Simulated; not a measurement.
Results of a calculation; reference values are marked as such.
Cm II, configuration [Xe] 4f14 5d10 5f7.5 6s1.5 6p6 7s2 (fractional occupations, a model configuration). Level of theory: scalar-relativistic Kohn-Sham, PBE, spin-polarised, spherical densities, finite nucleus; open shells are filled with parallel spins first (spin-orbit coupling, left out, can overturn this in heavy ions); Fermi nuclear charge, rms radius 5.8153 fm (a radial shooting solver on a logarithmic mesh with Libxc functionals).

Radial electron density D(r) = 4 pi r^2 rho(r):

| r (bohr) | D(r) (e/bohr) | spin D(r) |
|---|---|---|
| 0.0009876 | 27.23 | 0.00295 |
| 0.001159 | 33.14 | 0.00356 |
| 0.00136 | 40.08 | 0.00426 |
| 0.001596 | 48.12 | 0.00504 |
| 0.001858 | 56.82 | 0.00585 |
| 0.00218 | 67.04 | 0.00675 |
| 0.002559 | 78.23 | 0.00766 |
| 0.003003 | 90.11 | 0.00852 |
| 0.003524 | 102.2 | 0.00923 |
| 0.004102 | 113.4 | 0.00967 |
| 0.004814 | 124.1 | 0.00976 |
| 0.005649 | 132.8 | 0.00933 |
| 0.006629 | 138.5 | 0.00830 |
| 0.007717 | 140.7 | 0.00675 |
| 0.009056 | 139.3 | 0.00464 |
| 0.01063 | 134.7 | 0.00237 |
| 0.01247 | 128.7 | 0.000549 |
| 0.01464 | 123.8 | -0.0000436 |
| 0.01704 | 123.2 | 0.00125 |
| 0.01999 | 129.2 | 0.00494 |
| 0.02346 | 142.9 | 0.0105 |
| 0.02754 | 161.9 | 0.0162 |
| 0.03231 | 180.3 | 0.0190 |
| 0.03762 | 190.4 | 0.0165 |
| 0.04415 | 188.2 | 0.00852 |
| 0.0518 | 174.3 | 0.00122 |
| 0.06079 | 157.8 | 0.00795 |
| 0.07134 | 151.4 | 0.0465 |
| 0.08305 | 160.3 | 0.127 |
| 0.09746 | 177.8 | 0.269 |
| 0.1144 | 185.3 | 0.478 |
| 0.1342 | 169.6 | 0.769 |
| 0.1575 | 139.0 | 1.14 |
| 0.1834 | 118.3 | 1.49 |
| 0.2152 | 119.9 | 1.68 |
| 0.2525 | 133.6 | 1.49 |
| 0.2963 | 132.7 | 0.895 |
| 0.3477 | 107.3 | 0.243 |
| 0.4048 | 74.98 | 0.0469 |
| 0.4751 | 52.63 | 0.637 |
| 0.5575 | 46.04 | 2.03 |
| 0.6542 | 44.14 | 3.86 |
| 0.7678 | 38.11 | 5.56 |
| 0.8938 | 29.37 | 6.53 |
| 1.049 | 21.29 | 6.54 |
| 1.231 | 15.86 | 5.57 |
| 1.444 | 11.87 | 4.01 |
| 1.682 | 8.430 | 2.52 |
| 1.973 | 5.272 | 1.31 |
| 2.316 | 3.044 | 0.590 |
| 2.718 | 1.788 | 0.235 |
| 3.189 | 1.146 | 0.0774 |
| 3.713 | 0.7654 | 0.0133 |
| 4.357 | 0.4469 | -0.0101 |
| 5.113 | 0.2122 | -0.0119 |
| 6 | 0.07802 | -0.00689 |
| 7.041 | 0.02109 | -0.00259 |
| 8.197 | 0.004349 | -0.000685 |
| 9.619 | 0.0005523 | -0.000108 |

D(r) has 4 maxima, at r = 0.00784, 0.0398, 0.112, 0.274 bohr, and minima at 0.0161, 0.0702, 0.195 bohr, inside which lie 1.82, 10.78, 30.15 electrons.

The run behind this took 0.28 s of wall time on one thread (processor not recorded).
